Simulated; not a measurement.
CH$_{5}$B$_{2}$N (`NB1BC1`). Charge 0, multiplicity 1.

```xyz
9

N     1.083    0.772   -0.992
B     0.496   -0.071   -0.072
B    -0.033   -1.171    0.891
C    -1.093   -0.218    0.435
H     1.944    0.532   -1.453
H     0.729    1.682   -1.232
H     0.071   -1.731    1.931
H    -1.320    0.053   -0.602
H    -1.878    0.152    1.093
```

(1) List the harmonic frequencies (cm⁻¹, unscaled) at PBE0-D4/def2-TZVP. (Estimate.)

(2) Is this a minimum?

(3) Give the ideal-gas thermochemistry at 298.15 K and 1 bar (rigid rotor, harmonic oscillator; point group C1, symmetry number 1).

(4) And at 400, 500, 600, 800 and 1000 K?

## Answers

(1) The program gave: 313, 323, 427, 479, 517, 552, 642, 745, 781, 873, 954, 1017, 1145, 1402, 1543, 1648, 2712, 3088, 3152, 3613, 3706.

(2) Yes, all 21 modes are real.

(3) Zero-point energy 177.2 kJ/mol; H(298) − E = 193.0 kJ/mol; entropy 285.4 J/(mol·K), of which translation 158.3, rotation 99.1, vibration 28.0; G(298) − E = 107.9 kJ/mol.

(4) 
| T (K) | H − E (kJ/mol) | S (J/mol/K) | G − E (kJ/mol) |
| --- | --- | --- | --- |
| 400 | 202.7 | 313.3 | 77.4 |
| 500 | 213.9 | 338.2 | 44.8 |
| 600 | 226.3 | 360.8 | 9.8 |
| 800 | 254.0 | 400.5 | -66.4 |
| 1000 | 284.4 | 434.4 | -150.0 |

Wall times of runs on this molecule (9 atoms): PBE0-D4/def2-TZVP relaxation, 22 s; PBE0-D4/def2-TZVP vibrational analysis, 94 s. They ran on 2 threads of Arm Neoverse V1. The hosts were shared with other jobs. The program was a development build.
